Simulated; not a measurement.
Reactions of `O[SiH2]SS`.

Calculated with an electronic-structure code (gas phase, PBE0-D4/def2-TZVP geometries, no zero-point term in ΔE). CBS: MP2 limit from def2 TZ/QZ plus the TZ coupled-cluster correction, frozen cores. This one scheme is used for every species. Double bonds are as drawn, so ΔE can hold a change between cis and trans. DFT in def2-TZVPP. def2 core potentials past Kr. For Br, Ge, In, Mo, Sb outer-core shells are correlated without core-valence functions, which leaves a few kJ/mol of doubt a bond. Scalar relativity is left out up to krypton. One conformer a species, not always the lowest.

| reaction | PBE-D4 (kJ/mol) | HF/CBS(def2) (kJ/mol) | ωB97X-V (kJ/mol) | ωB97M-V (kJ/mol) | CCSD(T)/CBS(def2) (kJ/mol) |
| --- | --- | --- | --- | --- | --- |
| `O[SiH2]SS` + `N[Si@H](F)N[Si@H](N)F` → `F[SiH2]SS` + `N[Si@H](O)N[Si@@H](N)F` | 2 | 15 | 6 | 5 | 5 |
| `O[SiH2]SS` + `N[SiH](O)Cl` → `O[SiH2]N[SiH](O)Cl` + `SS` | 8 | -12 | -4 | -4 | -2 |
| `O[SiH2]SS` + `C=[N][SbH2]` → `C=[N][SbH][SiH2]O` + `SS` | 45 | 55 | 51 | 54 | 49 |
| `O[SiH2]SS` + `F[CH2][GeH2][SH]` → `O[SiH2][GeH2][SH]` + `FCSS` | 52 | 64 | 60 | 64 | 64 |
| `O[SiH2]SS` + `OBN[SiH3]` → `OBN[SiH2]O` + `[SiH3]SS` | 3 | 2 | 4 | 4 | 3 |
| `O[SiH2]SS` + `[Br][InH][Br]` → `O[SiH3]` + `S[S][In]([Br])[Br]` | -6 | -11 | -2 | 0 | -10 |
| `O[SiH2]SS` + `[OH][Mo]([Cl])([Cl])([Cl])([Cl])[Cl]` → `SS[SiH2]Cl` + `[OH][Mo]([OH])([Cl])([Cl])([Cl])[Cl]` | -2 | -12 | -19 | -13 | -5 |
| `O[SiH2]SS` + `O[Si](O)(O)O` → `O[SiH2]O[Si](O)(O)O` + `SS` | -48 | -87 | -65 | -64 | -64 |
| `O[SiH2]SS` + `O[SiH2]/C=[CH]\[GeH2][OH]` → `O[SiH2]/C=C\[SiH2]O` + `[OH][GeH2][S]S` | -10 | -2 | -4 | -4 | -1 |

Largest T1 diagnostic: 0.028, for `[OH][Mo]([Cl])([Cl])([Cl])([Cl])[Cl]`, so its coupled-cluster energy is less sure.

Wall times of runs on species here (4 to 15 atoms): PBE-D4/def2-TZVPP single point (26 runs), 0.65 to 17 s each on 2 to 4 threads, plus one NVIDIA H100 GPU for 8 of the runs; PBE0-D4/def2-TZVP vibrational analysis (17 runs), 11 s to 4.1 min each on 2 to 4 threads, plus one NVIDIA H100 GPU for 3 of the runs. They ran on various AMD EPYC, Arm Neoverse and Intel Xeon processors (where recorded). Some hosts and some GPUs were shared with other jobs. The program was a development build.
